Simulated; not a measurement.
The radium ion Ra2+ inside a hard spherical wall (all orbitals vanish at R), configuration held at [Rn] and not refilled when levels cross. Method: scalar-relativistic Kohn-Sham, LDA (Slater exchange, VWN5 correlation), spin-polarised, spherical densities, point nucleus; computed with a radial shooting solver on a logarithmic mesh with Libxc functionals. Eigenvalues in eV for spin up, with the zero of energy where the potential of the charges vanishes at infinity; a dash marks a level that is unbound or too diffuse for the functional's potential to be trusted. A positive occupied level is held by the wall or, in an anion where self-interaction has pushed it up, behind a barrier. The pressure on the wall is -dE/dV.

| R (bohr) | E (hartree) | kinetic (hartree) | e(5p) | e(5d) | e(6s) | e(6p) | e(7s, empty) | e(6d, empty) | pressure (GPa) |
|---|---|---|---|---|---|---|---|---|---|
| free | -24960.9780 | 28873.055 | -172.14 | -81.765 | -47.571 | -28.869 | -12.662 | -11.802 | 0 |
| 20 | -24960.9780 | 28873.055 | -172.14 | -81.765 | -47.571 | -28.869 | -12.662 | -11.802 | < 0.0001 |
| 12 | -24960.9780 | 28873.055 | -172.14 | -81.765 | -47.571 | -28.869 | -12.662 | -11.802 | < 0.0001 |
| 10 | -24960.9780 | 28873.055 | -172.14 | -81.765 | -47.571 | -28.869 | -12.656 | -11.800 | < 0.0001 |
| 6 | -24960.9762 | 28873.079 | -172.08 | -81.703 | -47.518 | -28.817 | -11.443 | -11.333 | 0.282 |
| 5 | -24960.9588 | 28873.259 | -171.68 | -81.318 | -47.203 | -28.479 | -8.537 | -10.084 | 4.15 |
| 4 | -24960.7937 | 28874.530 | -169.51 | -79.234 | -45.504 | -26.460 | 1.657 | -5.382 | 59.6 |
| 3.5 | -24960.4229 | 28876.862 | -166.39 | -76.271 | -42.959 | -23.167 | 14.750 | 0.896 | 233 |
| 3 | -24959.3030 | 28882.873 | -160.14 | -70.422 | -37.247 | -15.413 | 41.413 | 14.115 | 969 |
| 2 | -24942.9166 | 28952.458 | -120.32 | -32.045 | 20.042 | 60.492 | 238.66 | 120.30 | 27700 |
| 1.5 | -24886.3960 | 29152.227 | -49.665 | 47.133 | 182.06 | 255.50 | 639.39 | 349.37 | 239000 |

Cost: 11 timed runs behind this took 0.25 to 0.3 s of wall time each (median 0.28 s), on one thread (processor not recorded).
